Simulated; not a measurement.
Np+, 92 electrons, occupied as [Rn] 5f4 6d1 7s1 (the NIST ground configuration).

All-electron calculation, Dirac Kohn-Sham, PBE, spin-unpolarised, spherical densities, finite nucleus; open shells fill j = l - 1/2 first; Fermi nuclear charge, rms radius 5.7436 fm. Program: a radial shooting solver on a logarithmic mesh with Libxc functionals.

Energy parts (eV):
part                       energy
total                  -785316.33
kinetic                 965923.24
electron-nucleus      -2029886.46
Hartree                 291924.63
exchange-correlation    -13277.75

Orbitals (lengths in bohr, moments of r in powers of bohr; r(max) is where P^2 peaks; r(90%) holds 90 % of the orbital's charge):
orbital,occ.,eigenvalue (eV),r(max),<1/r>,<r^4>,r(90%)
1s1/2,2,-118740.7,0.007972,124.8,1.853e-07,0.0249
2s1/2,2,-22274.46,0.04778,31.65,0.00002500,0.0881
2p1/2,2,-21510.43,0.03397,31.64,0.00001422,0.0762
2p3/2,4,-17471.83,0.04303,23.08,0.00002735,0.0899
3s1/2,2,-5647.801,0.1349,11.51,0.0008884,0.214
3p1/2,2,-5294.825,0.1247,11.42,0.0007507,0.206
3p3/2,4,-4361.700,0.1427,9.158,0.001208,0.232
3d3/2,4,-3795.963,0.1097,9.062,0.0007627,0.207
3d5/2,6,-3607.702,0.1144,8.610,0.0008736,0.214
4s1/2,2,-1453.209,0.3001,4.934,0.01794,0.451
4p1/2,2,-1292.567,0.2958,4.827,0.01819,0.453
4p3/2,4,-1047.971,0.3305,4.049,0.02800,0.505
4d3/2,4,-790.4236,0.3181,3.870,0.02922,0.512
4d5/2,6,-745.5678,0.3281,3.712,0.03290,0.527
4f5/2,6,-406.9687,0.2784,3.449,0.03449,0.534
4f7/2,8,-395.1701,0.2827,3.389,0.03653,0.542
5s1/2,2,-329.3458,0.6220,2.196,0.3204,0.923
5p1/2,2,-266.3123,0.6391,2.085,0.3829,0.966
5p3/2,4,-207.7014,0.7110,1.796,0.5949,1.08
5d3/2,4,-114.9443,0.7665,1.574,1.003,1.23
5d5/2,6,-106.2220,0.7900,1.514,1.145,1.27
5f5/2,4,-10.4471,1.012,0.9699,13.35,2.26
5f7/2,0,-9.4883,1.032,0.9417,15.83,2.35
6s1/2,2,-55.3939,1.322,0.9250,7.761,2.05
6p1/2,2,-37.0911,1.441,0.8186,12.67,2.32
6p3/2,4,-27.5547,1.637,0.6965,22.45,2.68
6d3/2,1,-8.1424,2.251,0.4486,158.7,4.39
6d5/2,0,-7.5351,2.363,0.4248,195.0,4.62
7s1/2,1,-9.3539,3.288,0.3376,355.9,5.36
7p1/2,0,-6.0660,3.990,0.2720,827.3,6.64
7p3/2,0,-5.1086,4.567,0.2389,1331,7.47

The highest occupied level is 6d3/2 at -8.142 eV. The configuration is held as typed, so some empty levels lie below it. Summed over all electrons, <r^2> = 78.47 bohr^2, which gives a Langevin (diamagnetic) susceptibility term of -62.1 x 10^-6 cm^3/mol.

The calculation behind this needed 0.33 s (wall time) on one thread (processor not recorded).
